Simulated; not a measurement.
C$_{3}$H$_{12}$AlOP (`C[O][Al-]([CH3])([CH3])[PH3+]`). The species carries charge 0 and has multiplicity 1. Geometry: relaxed with PBE0-D4/def2-TZVP. It is one conformer, not always the lowest.

```xyz
18

C    -0.440    2.331   -0.894
O    -0.750    0.977   -0.927
Al   -0.515   -0.270    0.238
C     0.028    0.257    2.051
C    -1.492   -1.928   -0.128
P     1.797   -0.889   -0.819
H    -0.149    2.681    0.107
H    -1.303    2.930   -1.212
H     0.387    2.567   -1.578
H     0.441   -0.588    2.613
H     0.777    1.055    2.062
H    -0.832    0.623    2.624
H    -1.561   -2.137   -1.200
H    -2.519   -1.863    0.249
H    -1.034   -2.798    0.355
H     2.729   -1.864   -0.398
H     2.705    0.181   -0.965
H     1.732   -1.264   -2.177
```

Task: What is the dipole moment at PBE/def2-TZVPP? (Estimate.)

Result: Computed: 3.28 D, with components (3.15, -0.63, -0.65) D in this frame, pointing from negative to positive charge.

Task: And with r2SCAN, B3LYP, ωB97M-V? (Best estimate.)

Result: The calculation gave: r2SCAN 3.42 D, B3LYP 3.37 D, ωB97M-V 3.38 D.

Task: Give the Mulliken charges with PBE, B3LYP, ωB97M-V in def2-TZVPP. (Estimate.)

Result: The calculation gave: 
```tsv
atom	PBE	B3LYP	ωB97M-V
C1	-0.13	-0.11	-0.17
O2	-0.34	-0.41	-0.39
Al3	0.50	0.61	0.58
C4	-0.48	-0.49	-0.57
C5	-0.45	-0.46	-0.55
P6	-0.04	-0.02	-0.07
H7	0.07	0.07	0.09
H8	0.09	0.09	0.11
H9	0.07	0.07	0.09
H10	0.08	0.08	0.10
H11	0.07	0.07	0.09
H12	0.09	0.09	0.11
H13	0.08	0.08	0.10
H14	0.09	0.08	0.11
H15	0.08	0.07	0.10
H16	0.06	0.06	0.09
H17	0.07	0.06	0.09
H18	0.07	0.07	0.10
```

B3LYP here is the variant with VWN-RPA as its local correlation; programs differ in this.

Wall-clock times of runs on this molecule (18 atoms): PBE0-D4/def2-TZVPP single point, 4.7 s; B97M-V/def2-TZVPP single point, 9 s; wB97M-V/def2-TZVPP single point, 15 s; PBE0-D4/def2-TZVP relaxation, 1.7 min. They ran on 4 threads of Intel Xeon Platinum 8488C. The hosts were shared, and the program was a development build.
